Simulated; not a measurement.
Values are calculated unless marked as measured or tabulated.
Np I, 93 electrons, occupied as [Rn] 5f4 6d1 7s2. Code: a radial shooting solver on a logarithmic mesh with Libxc functionals. Model: Dirac Kohn-Sham, PBE, spin-unpolarised, spherical densities, point nucleus; open shells fill j = l - 1/2 first.

Spin-orbit splittings of the eigenvalues, e(l+1/2) - e(l-1/2), with zeta = 2 splitting/(2l+1) and mean radii in bohr:

| shell | occ. | splitting (eV) | zeta (eV) | <r> j=l-1/2 | <r> j=l+1/2 |
|---|---|---|---|---|---|
| 2p | 6 | 4042 | 2695 | 0.04493 | 0.05531 |
| 3p | 6 | 934.1 | 622.7 | 0.1359 | 0.1546 |
| 3d | 10 | 188.2 | 75.29 | 0.1332 | 0.1387 |
| 4p | 6 | 244.9 | 163.2 | 0.3126 | 0.3493 |
| 4d | 10 | 44.85 | 17.94 | 0.3456 | 0.3566 |
| 4f | 14 | 11.80 | 3.370 | 0.3448 | 0.3502 |
| 5p | 6 | 58.67 | 39.12 | 0.6791 | 0.7583 |
| 5d | 10 | 8.721 | 3.488 | 0.8470 | 0.8749 |
| 5f | 4 | 0.9511 | 0.2717 | 1.404 | 1.457 |
| 6p | 6 | 9.530 | 6.353 | 1.613 | 1.859 |
| 6d | 1 | 0.5012 | 0.2005 | 3.155 | 3.404 |

The run behind this took 0.33 s of wall time on one thread (processor not recorded).
